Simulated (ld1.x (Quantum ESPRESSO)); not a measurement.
Results of a calculation; reference values are marked as such.
# Pseudopotentials across the periodic table

Generated with ld1.x 7.5 (TM, RRKJ, ultrasoft, PAW), atompaw 4.2 or ONCVPSP 4.0.1. The cutoff is in Ry: for ld1.x and atompaw files where the sum of valence levels is converged to 10 mRy in a Bessel basis, for ONCV files where the hardest occupied wave has 1 mHa per electron of residual kinetic energy. The error is the largest all-electron minus pseudo excitation energy over each file’s own four to seven test configurations (ionisations up to +4, promotions, holes and added fractions of an electron), all of which were solved. The labels leave out finer settings (local radius, basis sizes, second energies), which also bear on the numbers. Spin-polarised tests are not counted. The rows are a selection from randomly drawn settings: files with unsolved tests, undetermined cutoffs or missed reference levels are left out.

A true bound ghost makes a file unfit for plane-wave use even where its test errors are small: the radial tests pick states by their node count and pass the ghost by.

```csv
element,potential,cutoff (Ry),largest error (meV),bound ghosts
K,"RRKJ, BP86, scalar-relativistic, rc 3.60/4.72/4.96 (spd), local s, core correction no, reference 3d0 4s0.5 4p0",6,+37,none
Ti,"TM, PBE, scalar-relativistic, rc 2.50/3.75/1.90 (spd), local smoothed, core correction no, reference 3d2 4s2 4p0",55,+375,none
Se,"TM semilocal, PBE, scalar-relativistic, rc 1.15/1.55 (sp), local s, core correction yes, reference 4s2 4p4",90,-43,none
I,"PAW, PBE, scalar-relativistic, rc 1.12/1.50/0.96 (spd), local smoothed, core correction yes, reference 4s2 4p6 4d10 5s2 5p5",160,+30,none
Hg,"PAW, LDA (PZ), scalar-relativistic, rc 2.70/3.35/1.80 (spd), local smoothed, core correction yes, reference 5d10 6s1.75 6p0",35,+18,none
At,"RRKJ, PBEsol, scalar-relativistic, rc 1.80/1.90/2.05 (spd), local p, core correction yes, reference 6s2 6p5",40,-102,d
```

Q: Fill in the row for Zn: TM semilocal, PBE, scalar-relativistic, rc 2.20/2.15 (sp), local s, core correction no, reference 4s2 4p0.

A: cutoff 10 Ry, largest error +145 meV, bound ghosts: none.

Q: Fill in the row for Be: TM, PBEsol, fully relativistic, rc 1.40/4.20 (sp), local smoothed, core correction yes, reference 2s0.5 2p0.

A: cutoff 8 Ry, largest error +174 meV, bound ghosts: none.

Run times: 8 timed runs behind this needed 0.59 to 2.4 s of wall time each (median 1.2 s), on one thread (processor not recorded).
